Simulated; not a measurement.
Consider the ligand exchange at a Ga–N bond: `CN(C)[NH][Ga]([CH3])[CH3]` + NH₃ → `[CH3][Ga]([CH3])[NH2]` + `CN(C)N`.

Program: an electronic-structure code. Geometries: PBE0-D4/def2-TZVP. ΔE: electronic, gas phase. CCSD(T)/CBS adds triple-zeta CCSD(T) − MP2 to the extrapolated MP2 energy (def2 sets, frozen cores). This one scheme is used for every species. DFT in def2-TZVPP. For Ga outer-core shells are correlated without core-valence functions, which leaves a few kJ/mol of doubt a bond. Scalar relativity is left out up to krypton. One conformer a species, not always the lowest.

`CN(C)[NH][Ga]([CH3])[CH3]`:

Cartesian coordinates in Å:
```
C -0.692 -2.339 -0.320
N 0.025 -1.161 -0.750
C 0.218 -1.147 -2.182
N -0.619 0.005 -0.320
Ga 0.143 1.198 0.845
C -0.973 2.756 1.287
C 1.943 0.754 1.481
H -0.773 -2.336 0.767
H -1.713 -2.386 -0.743
H -0.151 -3.236 -0.631
H 0.805 -0.271 -2.459
H -0.739 -1.112 -2.734
H 0.758 -2.046 -2.492
H -1.552 0.111 -0.717
H -1.940 2.713 0.784
H -0.474 3.682 0.992
H -1.148 2.813 2.365
H 1.944 0.589 2.562
H 2.646 1.566 1.277
H 2.292 -0.153 0.987
```

NH₃:

```xyz
4

N     0.175    0.185    0.121
H     0.677   -0.499   -0.431
H    -0.366   -0.326    0.808
H    -0.485    0.640   -0.498
```

`[CH3][Ga]([CH3])[NH2]`:

```xyz
12

C     0.599    1.356    1.201
Ga    0.057    0.009   -0.125
C    -1.229   -1.450    0.166
N     0.819    0.122   -1.778
H     1.335    2.052    0.793
H    -0.266    1.931    1.540
H     1.032    0.877    2.083
H    -2.202   -1.052    0.464
H    -1.365   -2.055   -0.732
H    -0.889   -2.106    0.972
H     1.488    0.824   -2.046
H     0.621   -0.507   -2.537
```

`CN(C)N`:

Z-matrix (Å, degrees):
```
C
N 1 1.443
H 1 1.092 2 109.5
H 1 1.105 2 112.6 3 -120.2
H 1 1.089 2 109.1 3 119.4
C 2 1.444 1 111.9 3 59.5
N 2 1.411 1 109.0 3 -175.3
H 6 1.092 2 110.0 1 -57.9
H 6 1.107 2 112.3 1 62.6
H 6 1.092 2 109.8 1 -176.8
H 7 1.024 2 110.5 1 -82.6
H 7 1.013 2 108.2 1 160.0
```

(1) Is it downhill or uphill in electronic energy at CCSD(T)/CBS, and by how much? (Best estimate.)

(2) What do these levels give: PBE-D4, SCS-MP2/def2-TZVPP, CCSD/def2-TZVPP, CCSD(T)/def2-TZVPP, HF/def2-QZVPP, CCSD/CBS(def2)? (Estimate.)

Largest T1 diagnostic among the species: 0.012.

## Answers

(1) The calculation gave: Uphill: ΔE = +4.0 kJ/mol.

(2) Computed: PBE-D4 5.8, SCS-MP2/def2-TZVPP 4.3, CCSD/def2-TZVPP 2.7, CCSD(T)/def2-TZVPP 5.4, HF/def2-QZVPP -9.7, CCSD/CBS(def2) 1.3 kJ/mol.

In def2-TZVPP, CCSD(T) changes the Hartree–Fock value by +14.8 kJ/mol (the triples alone add +2.7 kJ/mol) and MP2 changes it by +16.8 kJ/mol. The D4 term adds +9.2 kJ/mol with B3LYP and +5.8 kJ/mol with PBE0; it sums over pairs of atoms, weighted by their polarisabilities, and B3LYP, whose exchange is more repulsive, gets the larger term.

B3LYP here is the variant with VWN-RPA as its local correlation; programs differ in this.

Wall times of runs on species here (4 to 20 atoms): PBE0-D4/def2-TZVPP single point (4 runs), 0.46 to 3.1 s each on 2 to 4 threads, plus one NVIDIA H100 GPU for one of the runs; PBE-D4/def2-TZVPP single point (4 runs), 1.1 to 3.3 s each on 2 to 4 threads, plus one NVIDIA H100 GPU for one of the runs; CCSD(T)/def2-TZVPP single point (4 runs), 1.6 s to 3.8 min each on 2 to 4 threads, plus one NVIDIA H100 GPU for 2 of the runs; CCSD(T)/def2-QZVPP single point (2 runs), 10 to 47 s each on 2 threads, plus one NVIDIA H100 GPU for one of the runs; PBE0-D4/def2-TZVP relaxation (4 runs), 2.4 to 57 s each on 2 to 4 threads, plus one NVIDIA H100 GPU for 2 of the runs; PBE0-D4/def2-TZVP vibrational analysis (2 runs), 7.5 s to 3 min each on 2 to 4 threads. The processor was AMD EPYC 7R13 (where recorded). Some hosts and some GPUs were shared, so the times are rough. The program was a development build.
